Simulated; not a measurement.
Reactions of `O=C=[N][Al]([Cl])[Cl]`.

Computed with an electronic-structure code on PBE0-D4/def2-TZVP structures; ΔE is electronic, products minus reactants. CCSD(T)/CBS is the MP2 limit (def2-TZVPP, def2-QZVPP) plus CCSD(T) − MP2 in def2-TZVPP, frozen cores. This one scheme is used for every species. DFT in def2-TZVPP. For Se outer-core shells are correlated without core-valence functions, which leaves a few kJ/mol of doubt a bond. Scalar relativity is left out up to krypton. One conformer a species, not always the lowest.

```csv
reaction,ωB97M-V (eV),LDA (SPW92) (eV),CCSD(T)/CBS(def2) (eV)
`O=C=[N][Al]([Cl])[Cl]` + `O[SiH](O)S[SiH3]` → `O=C=[N][AlH][Cl]` + `O[SiH](O)S[SiH2]Cl`,0.54,0.50,0.57
`O=C=[N][Al]([Cl])[Cl]` + H₂S → `[SH][Al]([Cl])[Cl]` + `N=C=O`,0.26,0.15,0.26
`O=C=[N][Al]([Cl])[Cl]` + `BO` → `B[O][Al]([Cl])[Cl]` + `N=C=O`,0.11,0.10,0.10
`O=C=[N][Al]([Cl])[Cl]` + silanol → `[SiH3][O][Al]([Cl])[Cl]` + `N=C=O`,-0.19,-0.19,-0.20
`O=C=[N][Al]([Cl])[Cl]` + ethanol → `CC[O][Al]([Cl])[Cl]` + `N=C=O`,0.03,-0.02,0.04
`O=C=[N][Al]([Cl])[Cl]` + `CC[SiH2]O` → `C[CH2][Al]([Cl])[Cl]` + `O=C=N[SiH2]O`,0.30,0.25,0.32
`O=C=[N][Al]([Cl])[Cl]` + `C[SeH]` → `C[Se][Al]([Cl])[Cl]` + `N=C=O`,0.23,0.10,0.19
```

Largest T1 diagnostic: 0.018, for `N=C=O`.

Wall times of runs on species here: PBE0-D4/def2-TZVP vibrational analysis (18 runs), 2.9 s to 3.2 min each. They ran on 2 to 4 threads of various AMD EPYC, Arm Neoverse and Intel Xeon processors (where recorded), plus one NVIDIA H100 GPU for 2 of the runs. Some shared hosts and GPUs; development build.
